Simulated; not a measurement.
**CH2ClFSi+: where a starting geometry ends**

The starting geometry of this gas-phase doublet was optimised with GFN2-xTB; its bonds are those of `F[SiH+][CH]Cl`.

```xyz
6

C     0.6434   -1.2333    1.1314
Cl   -0.2050   -0.0352    1.9344
F     2.4145   -2.4113   -0.6650
Si    1.8724   -1.0081   -0.2015
H     2.4743    0.0739   -0.9349
H     0.4202   -2.2555    1.4539
```

Problem. Predict what it relaxes into with B3LYP-D3(BJ)/def2-SVP.

Solution. It keeps its bonds, and is `F[SiH+][CH]Cl`.

The energy falls by 0.10 eV over 7 steps:

```csv
step,E − E(last) (eV)
1,0.100
2,0.036
3,0.008
4,0.001
5,0.000
6,0.000
7,0.000
```

Final geometry (Å):

| atom | x (Å) | y (Å) | z (Å) |
| --- | --- | --- | --- |
| C | 0.6530 | -1.2829 | 1.1236 |
| Cl | -0.0804 | 0.0656 | 1.7939 |
| F | 2.5080 | -2.4345 | -0.7611 |
| Si | 1.8652 | -1.1100 | -0.1856 |
| H | 2.3193 | 0.1539 | -0.7766 |
| H | 0.3548 | -2.2616 | 1.5241 |

Frequencies at the end are all real (lowest 130 cm⁻¹). Open shells are spin-unrestricted. Run with an electronic-structure code, 17 s on 1 thread of Intel(R) Xeon(R) 6975P-C (Granite Rapids) (shared host).
